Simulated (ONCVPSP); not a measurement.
Plane-wave convergence, ONCV potential for Cf

| Quantity | Value |
| --- | --- |
| Element | californium (Cf) |
| Generator | ONCVPSP 4.0.1 |
| Type | optimised norm-conserving Vanderbilt (ONCV) |
| Functional | PBE |
| Relativity | scalar-relativistic |
| Frozen core | [Xe] 4f14 5d10 |
| Valence charge | 20 |
| Reference configuration | 5f10 6s2 6p6 7s1.75 7p0.25 |
| Partial waves | 6s+7s: rc 2.30 bohr, ncon 4, nbas 7, qcut 4.1 1/bohr, 3 projectors, debl 3.8 Ha; 6p+7p: rc 2.80 bohr, ncon 3, nbas 8, qcut 5.8 1/bohr, 2 projectors; d scattering state at 0.37 Ha: rc 2.75 bohr, ncon 3, nbas 6, qcut 3.9 1/bohr, 2 projectors, debl 2.4 Ha; 5f: rc 1.00 bohr, ncon 3, nbas 8, qcut 12.6 1/bohr, 2 projectors, debl 3.6 Ha |
| Local potential | polynomial inside 0.75 bohr (lpopt 4, dvloc0 3 Ha) |
| Core correction | Teter function, fcfact 5.5, rcfact 1.15 |

In the d channel the program set the typed energies aside and used 0.050, 2.450 Ha.

For each optimised wave give the share of its norm inside rc, the residual kinetic energy above qcut (Ha) and the cutoffs (Ha) for errors of 10, 1, 0.1 and 0.01 mHa per electron.

```
         wave  norm inside rc  residual KE  10 mHa  1 mHa  0.1 mHa  0.01 mHa
           6s           0.979      1.9e-04     3.0    6.0     13.3      24.2
           7s           0.090      3.8e-04     2.6    6.8     15.8      30.3
s projector 3           0.139      4.1e-02    10.0   29.7     39.4      44.3
           6p           0.960      3.5e-09     4.8    6.3      7.4       9.3
           7p           0.032      1.9e-09     2.7    4.5      5.8       7.7
d projector 1           0.079      5.1e-06     2.7    4.6      6.0       7.3
d projector 2           0.168      7.6e-04     5.7    7.4     12.4      21.1
           5f           0.441      2.4e-04    60.7   72.1    111.8     361.0
f projector 2           0.058      1.8e-04    56.8   70.7     83.0     168.2
```

The occupied waves need 72 Ha and 112 Ha for 1 and 0.1 mHa. Note: ghosts flagged at negative energy: s at -206.1 eV, p at -196.9 eV, d at -2.63 eV (a further GHOST(-) flag falls on a real empty level of the atom); no localised positive-energy state flagged. A true bound ghost makes a file unfit for plane-wave use. 1 of 4 tests not solved or not reliable.

The ONCVPSP run behind this took 8.8 s of wall time on one thread (processor not recorded).
